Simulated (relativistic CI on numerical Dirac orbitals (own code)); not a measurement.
## Calculated levels, Mc⁶²⁺

Calculated at this level of theory: Dirac-Coulomb-Breit CI, KLI orbitals optimised for each configuration, a model potential for QED, unscaled Slater integrals (own radial code, finite nucleus).

Configurations in the expansion (outside the closed core [Ar] 3d10 4p6 4d10): 4s²4f⁷, 4s²4f⁶5s, 4s²4f⁵5s², 4s4f⁸, 4f⁹, 4f⁷5s². Levels of other configurations are missing.

The lowest level is 4s²4f⁷ ⁴D°7/2, with 20 % of that term; Hund's rules for 4s²4f⁷ give ⁸S° with J = 7/2, of which the calculation keeps J, while another term leads.

```csv
No.,Configuration,Term,J,E (eV),%,Landé g,Lifetime (s)
1,4s²4f⁷,⁴D°,7/2,0.000,20,1.207,
2,4s²4f⁷,⁶P°,7/2,38.623,25,1.270,7.55e-07
3,4s²4f⁷,⁴H°,9/2,46.518,23,1.132,1.14e-06
4,4s²4f⁷,⁴F°,5/2,46.973,22,1.147,6.11e-07
5,4s²4f⁷,²L°,17/2,48.081,28,1.066,
6,4s²4f⁷,²H°,11/2,51.960,22,1.071,1.02e-03
7,4s²4f⁷,²F°,7/2,52.502,19,1.153,1.35e-05
8,4s²4f⁷,²I°,13/2,52.766,25,1.056,4.33e-01
9,4s²4f⁷,²G°,9/2,55.129,20,1.101,1.33e-05
10,4s²4f⁷,⁴S°,3/2,55.629,19,1.584,1.86e-04
11,4s²4f⁷,⁴I°,15/2,56.689,22,1.082,3.82e-04
12,4s²4f⁷,⁴H°,11/2,60.169,20,1.116,2.13e-04
13,4s²4f⁷,⁴D°,5/2,61.395,20,1.073,1.33e-05
14,4s²4f⁷,²I°,13/2,62.554,20,1.090,5.61e-04
15,4s²4f⁷,²G°,7/2,64.455,21,1.024,4.15e-05
16,4s²4f⁷,⁴D°,3/2,67.154,28,0.888,4.45e-05
17,4s²4f⁷,²H°,9/2,69.999,24,1.011,1.16e-04
18,4s²4f⁷,⁴D°,1/2,70.229,58,0.284,1.40e-03
19,4s²4f⁷,²F°,5/2,80.515,37,0.835,1.64e-05
20,4s²4f⁷,⁸S°,7/2,82.318,31,1.293,3.65e-07
21,4s²4f⁷,⁶D°,9/2,89.087,25,1.177,5.50e-07
22,4s²4f⁷,⁶I°,17/2,90.317,31,1.065,8.10e-07
23,4s²4f⁷,⁶P°,5/2,91.976,33,1.248,3.62e-07
24,4s²4f⁷,⁶I°,11/2,92.247,34,1.107,8.00e-07
25,4s²4f⁷,⁶I°,15/2,93.409,31,1.095,1.06e-06
26,4s²4f⁷,⁶D°,7/2,94.131,24,1.087,6.06e-07
27,4s²4f⁷,⁶I°,13/2,94.274,34,1.091,1.11e-06
28,4s²4f⁷,²O°,23/2,94.623,46,1.038,
29,4s²4f⁷,²M°,19/2,95.218,31,1.044,2.05e-06
30,4s²4f⁷,⁶F°,3/2,96.304,17,1.103,3.90e-07
31,4s²4f⁷,⁴H°,13/2,97.836,30,1.074,9.19e-07
32,4s²4f⁷,⁴K°,11/2,98.360,22,1.089,6.21e-07
33,4s²4f⁷,²N°,21/2,98.596,30,1.041,2.15e-03
34,4s²4f⁷,⁴G°,9/2,98.718,24,1.069,8.80e-07
35,4s²4f⁷,⁶G°,7/2,98.766,28,1.110,4.42e-07
36,4s²4f⁷,⁶D°,1/2,98.838,40,1.895,6.29e-07
37,4s²4f⁷,⁴L°,15/2,100.306,26,1.030,1.25e-06
38,4s²4f⁷,⁶P°,3/2,100.313,32,1.529,8.72e-07
39,4s²4f⁷,⁴H°,11/2,100.599,33,1.066,1.33e-06
40,4s²4f⁷,²F°,5/2,100.924,20,1.068,8.56e-07
41,4s²4f⁷,²G°,9/2,102.290,18,1.082,9.59e-07
42,4s²4f⁷,⁶G°,11/2,102.759,21,1.066,8.11e-07
43,4s²4f⁷,⁴K°,15/2,102.800,26,1.052,1.27e-06
44,4s²4f⁷,⁴G°,7/2,103.044,34,0.980,1.23e-06
45,4s²4f⁷,²I°,13/2,103.349,17,1.086,1.36e-06
```

Energies count from the lowest computed level; ° marks odd parity; lifetimes are radiative, by E1, M1, E2, M2 decay to levels of this space only; some are left blank where a channel outside the calculation adds to the decay or the decay crosses a small, uncertain gap.

The mean weight of the leading LS term, summed over parents, in these 45 levels is 27 %, and that of the leading jj configuration (from the same eigenvectors) 96 %, so jj coupling describes them better and the LS labels are nominal.

At this charge energies of transitions that change n are usually good to better than 1 %, and those within a shell (Δn = 0) to a few per cent.

LS names give the leading component of a level, which can be under half, so a name can repeat, a term be missing and a line seem to break the LS rules.

Time and hardware: the calculation behind this needed 0.66 s of wall time on one thread (processor not recorded).
